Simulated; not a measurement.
Reactions of CH₄ClF₂NSi, SMILES `CN[Si](F)(F)Cl`.

Computed with an electronic-structure code on PBE0-D4/def2-TZVP structures; ΔE is electronic, products minus reactants. CBS: MP2 limit from def2 TZ/QZ plus the TZ coupled-cluster correction, frozen cores. This one scheme is used for every species. DFT in def2-TZVPP. Triplets are unrestricted, without spin–orbit coupling. def2 core potentials past Kr. For Ge, Sb, Se outer-core shells are correlated without core-valence functions, which leaves a few kJ/mol of doubt a bond. Scalar relativity is left out up to krypton. One conformer a species, not always the lowest. Close contacts that the SMILES don't draw, and that count in the energies: Cl···B 2.25 Å in `B[SiH2][SiH](C)Cl`.

```tsv
reaction	ωB97X-V (eV)	CCSD(T)/CBS(def2) (eV)
`CN[Si](F)(F)Cl` + H₂O → `CN[Si](O)(F)Cl` + H–F	0.40	0.39
`CN[Si](F)(F)Cl` + `B[SiH2][SiH](C)N` → `CN[Si](N)(F)F` + `B[SiH2][SiH](C)Cl`	-0.29	-0.30
`CN[Si](F)(F)Cl` + `[SH][SbH2]` → `C[S][SbH2]` + `N[Si](F)(F)Cl`	-0.19	-0.25
`CN[Si](F)(F)Cl` + H–F → `CN[Si](F)(F)F` + HCl	-0.55	-0.54
`CN[Si](F)(F)Cl` + `[NH2][GeH2][Cl]` → `F[Si](F)(Cl)[NH][GeH2][Cl]` + CH₃NH₂	-0.01	-0.03
`CN[Si](F)(F)Cl` + CH₃OH → `CN[Si](F)(F)OC` + HCl	-0.17	-0.19
`CN[Si](F)(F)Cl` → `F[SiH](F)Cl` + `C=N`	2.14	2.05
`CN[Si](F)(F)Cl` + `COB(O)S` → `CN[Si](F)(F)OC` + `OB(S)Cl`	0.27	0.26
`CN[Si](F)(F)Cl` + `[Cl][GeH2][SeH]` → `C[Se][GeH2][Cl]` + `N[Si](F)(F)Cl`	-0.38	-0.45
`CN[Si](F)(F)Cl` → `[CH2]` (triplet) + `N[Si](F)(F)Cl`	4.26	4.11
```

Largest T1 diagnostic: 0.014, for `B[SiH2][SiH](C)N`.

Wall-clock times of runs on species here (2 to 15 atoms): PBE0-D4/def2-TZVPP single point (24 runs), 0.15 to 8.5 s each on 2 to 4 threads, plus one NVIDIA H100 GPU for 2 of the runs; PBE0-D4/def2-TZVP vibrational analysis (16 runs), 0.8 s to 3 min each on 2 to 4 threads. They ran on various AMD EPYC, Arm Neoverse and Intel Xeon processors (where recorded). Some hosts and some GPUs were shared, so the times are rough. The program was a development build.
